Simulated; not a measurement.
Reaction: H3BO (SMILES OB) + H+ → H4BO+ (SMILES B[OH2+])
Each species at its own B3LYP-D3(BJ)/def2-TZVP minimum.

Total energies in hartree. Open shells are spin-unrestricted; no spin-orbit coupling. Cores are frozen in correlated methods. No relativity.

| species | HF/cc-pVTZ | CCSD(T)/cc-pVTZ | HF/cc-pVQZ | CCSD(T)/cc-pVQZ | CCSDT(Q)/cc-pVTZ |
|---|---|---|---|---|---|
| 1: H3BO (SMILES BO) | -101.36850 | -101.74905 | -101.37655 | -101.78090 | -101.74991 |
| 2: H4BO+ (SMILES [OH2+]B) | -101.65216 | -102.02454 | -101.66007 | -102.05521 | -102.02527 |

Question: Work out the proton affinity (0 K, harmonic B3LYP-D3(BJ) zero-point energies), positive where energy is released in kcal/mol: take Hartree-Fock from cc-pVQZ, extrapolate the CCSD(T) correlation energy as X^-3 (X = 3, 4), and add CCSDT(Q) - CCSD(T) in cc-pVTZ. The further terms named in the bracket sum to -0.01206 hartree. 1 hartree = 627.51 kcal/mol.

Answer: 
Species 1: correlation (64·(-0.40435) - 27·(-0.38055))/37 = -0.42172; step -0.00086; E1 = -101.37655 + (-0.42172) + (-0.00086) = -101.79913
H+ has no electrons: E = 0
Species 2: correlation (64·(-0.39514) - 27·(-0.37238))/37 = -0.41175; step -0.00073; E2 = -101.66007 + (-0.41175) + (-0.00073) = -102.07255
+1·E1 -1·E2 -0.01206 = 0.26136 hartree = 164.0 kcal/mol.
